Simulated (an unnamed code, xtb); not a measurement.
Two structures of C3H7Ag

We compare a, a singlet given by its coordinates, with b, `CC[CH2][Ag]`, a singlet. Both are isolated molecules in the gas phase, relaxed with PBE0-D3(BJ)/def2-SVP; the shapes shown needn't be the lowest conformers.

a (Å):

| atom | x (Å) | y (Å) | z (Å) |
| --- | --- | --- | --- |
| C | 0.5599 | 0.6536 | 0.6760 |
| C | -0.2378 | 1.6639 | 0.2503 |
| C | 2.0358 | 0.5672 | 0.4654 |
| Ag | -0.4944 | 0.0105 | -1.4175 |
| H | -0.9166 | -0.8469 | -2.7465 |
| H | -1.2842 | 1.7293 | 0.5624 |
| H | 0.1175 | -0.1169 | 1.3214 |
| H | 2.3273 | -0.4179 | 0.0693 |
| H | 2.5539 | 0.6864 | 1.4318 |
| H | 0.1703 | 2.5134 | -0.3076 |
| H | 2.3999 | 1.3440 | -0.2214 |

Close contacts (Å): C1–C2 1.36, C1–C3 1.49, C1–Ag4 2.43, C2–Ag4 2.36, C1–H7 1.10, C2–H6 1.09, C2–H10 1.10, C3–H8 1.10, C3–H9 1.10, C3–H11 1.10, Ag4–H5 1.64.

b (Å):

```xyz
11

C    -1.0441    0.6778    2.5839
C    -0.1466   -0.4233    2.0436
C     0.2862   -0.2402    0.6029
Ag   -1.3079   -0.0954   -0.7734
H    -1.9968    0.7135    2.0277
H    -0.5687    1.6666    2.4791
H    -1.2779    0.5300    3.6499
H     0.7630   -0.4746    2.6768
H    -0.6443   -1.3994    2.1703
H     0.8983   -1.0798    0.2404
H     0.8559    0.6922    0.4595
```

Which of the two would you expect CCSD(T)/def2-SVP + ΔMP2/def2-TZVPP electronic energies to favour?

Structure b; the calculation gives E(b) − E(a) = −17.5 kJ/mol.

Level by level:

```tsv
level	geometry	E(b) − E(a) (kJ/mol)	departure from the last row (kJ/mol)	job, with rough time for the two
GFN2-xTB	GFN2-xTB	+90.6	+108.1	optimisation
HF/STO-3G	GFN2-xTB	−53.5	−36.0	single point, 1.2 s
r2SCAN-D4/def2-SVP	GFN2-xTB	−14.8	+2.7	single point, 5.1 s
PBE0-D3(BJ)/def2-SVP	PBE0-D3(BJ)/def2-SVP	−33.1	−15.6	optimisation, 42 s
HF/def2-SVP	PBE0-D3(BJ)/def2-SVP	−26.7	−9.2	part of the CCSD(T) run
MP2/def2-SVP	PBE0-D3(BJ)/def2-SVP	−19.5	−2.0	part of the CCSD(T) run
CCSD(T)/def2-SVP	PBE0-D3(BJ)/def2-SVP	−17.0	+0.5	single point
CCSD(T)/def2-SVP + ΔMP2/def2-TZVPP	PBE0-D3(BJ)/def2-SVP	−17.5		single point, 57 s
```

GFN2-xTB puts the two in the other order. The largest departure from CCSD(T)/def2-SVP + ΔMP2/def2-TZVPP is that of GFN2-xTB, 108.1 kJ/mol. The last row adds to CCSD(T) the change of the MP2 difference between the two basis sets, here −0.5 kJ/mol.

With harmonic frequencies from PBE0-D3(BJ)/def2-SVP (ideal gas, rigid rotor, one conformer each, 298.15 K, 1 atm): the zero-point term adds +14.8 kJ/mol; ΔH is −4.9 and ΔG −1.7 kJ/mol. In free energy the two are nearly level.

The T1 diagnostic of structure b is large, so the coupled-cluster value is less sure. The correlated steps freeze 3 core orbitals; the last core shell of Ag is correlated, in a basis made for valence electrons. Atoms past krypton carry core potentials in the def2 sets, other sets are all-electron and non-relativistic, and no spin–orbit term is included. Run with the unnamed code, xtb 6.7.1; the last row on 2 threads of Arm Neoverse V1 on a shared host.
